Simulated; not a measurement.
Consider the substitution at a C–Si bond: `C[SiH2]C(=N)N` + HCl → `N=C(N)Cl` + `C[SiH3]`.

Calculated with an electronic-structure code (gas phase, PBE0-D4/def2-TZVP geometries, no zero-point term in ΔE). CCSD(T)/CBS is the MP2 limit (def2-TZVPP, def2-QZVPP) plus CCSD(T) − MP2 in def2-TZVPP, frozen cores. This one scheme is used for every species. Functionals use def2-TZVPP. B3LYP here is the variant with VWN-RPA as its local correlation; programs differ in this. Each species was taken in one conformer, which may not be the lowest.

`C[SiH2]C(=N)N`:

Z-matrix (Å, degrees):
```
C
Si 1 1.858
H 1 1.092 2 108.8
H 1 1.092 2 111.4 3 120.4
H 1 1.092 2 110.7 3 -118.5
C 2 1.901 1 109.8 3 52.4
H 2 1.488 1 111.9 3 -67.4
H 2 1.495 1 112.0 3 172.3
N 6 1.368 2 118.2 1 150.6
N 6 1.278 2 115.1 1 -33.1
H 9 1.008 6 119.4 2 -173.5
H 9 1.005 6 119.3 2 -19.7
H 10 1.024 6 112.4 2 -177.8
```

HCl:

Cartesian coordinates in Å:
```
Cl 0.503 0.391 -0.047
H -0.503 -0.391 0.047
```

`N=C(N)Cl`:

Cartesian coordinates in Å:
```
N 0.150 -1.388 0.126
C 0.003 -0.190 -0.211
N 0.193 0.870 0.613
Cl -0.429 0.345 -1.843
H 0.021 -2.038 -0.639
H 0.276 0.649 1.591
H -0.213 1.753 0.364
```

`C[SiH3]`:

Cartesian coordinates in Å:
```
C -0.905 -0.131 -0.371
Si 0.810 0.118 0.332
H -1.651 0.395 0.230
H -1.168 -1.191 -0.386
H -0.964 0.248 -1.394
H 1.165 1.563 0.354
H 1.824 -0.598 -0.489
H 0.889 -0.402 1.724
```

(1) Is it downhill or uphill in electronic energy at CCSD(T)/CBS, and by how much? (Best estimate.)

(2) What do these levels give: B3LYP-D4, MP2/def2-TZVPP, CCSD/def2-TZVPP, HF/def2-QZVPP, HF/CBS(def2), CCSD/CBS(def2)? (Estimate.)

Largest T1 diagnostic among the species: 0.013.

Answers

(1) The calculation gave: Uphill: ΔE = +6.3 kcal/mol.

(2) Computed: B3LYP-D4 4.5, MP2/def2-TZVPP 5.3, CCSD/def2-TZVPP 6.3, HF/def2-QZVPP 4.3, HF/CBS(def2) 4.3, CCSD/CBS(def2) 6.5 kcal/mol.

The D4 term adds +1.4 kcal/mol with B3LYP and +0.9 kcal/mol with PBE0; it sums over pairs of atoms, weighted by their polarisabilities, and B3LYP, whose exchange is more repulsive, gets the larger term. In def2-TZVPP, CCSD(T) changes the Hartree–Fock value by +1.9 kcal/mol (the triples alone add −0.2 kcal/mol) and MP2 changes it by +1.1 kcal/mol.

Wall-clock times of runs on species here (2 to 13 atoms): CCSD(T)/def2-QZVPP single point, 0.95 s on 2 threads; PBE0-D4/def2-TZVPP single point (4 runs), 0.2 to 3.1 s each on 2 to 4 threads; B3LYP-D4/def2-TZVPP single point (4 runs), 0.25 to 5.5 s each on 2 to 4 threads; CCSD(T)/def2-TZVPP single point (4 runs), 0.25 s to 3.7 min each on 2 to 4 threads; PBE0-D4/def2-TZVP vibrational analysis (3 runs), 1.5 to 54 s each on 2 to 4 threads; MP2/def2-QZVPP single point (2 runs), 10 to 29 s each on 2 to 4 threads. They ran on various Arm Neoverse and Intel Xeon processors (where recorded). Some hosts were shared, and the program was a development build.
